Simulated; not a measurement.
Input:

Input:
```yaml
crystal:
  periodic: [false, false, false]
  atoms:
    - {symbol: Ge, position_ang: [0.45971327, -0.54685647, 0.74244815]}
    - {symbol: O, position_ang: [2.01997716, -0.93290290, 0.28985494]}
    - {symbol: Br, position_ang: [-0.88201833, 0.71321801, -0.74506229]}
basis:
  gaussian:
    orbitals: aug-cc-pVDZ
magnetization: {spin_polarized: true, initial_magnetization: 1}
correlation: {method: ccsd_t, electrons: outside_noble_gas}
```

Problem. Predict the final energy.

Solution. -4723.02270 Eh (CCSD(T)/aug-cc-pVDZ). The basis has 95 functions. The reference is an unrestricted doublet, with 29 core orbitals frozen. The T1 diagnostic is 0.096 (largest single amplitude 0.44), far above the usual single-reference range, so CCSD(T) should be read with caution for this radical.

It need not be the lowest isomer of its formula.
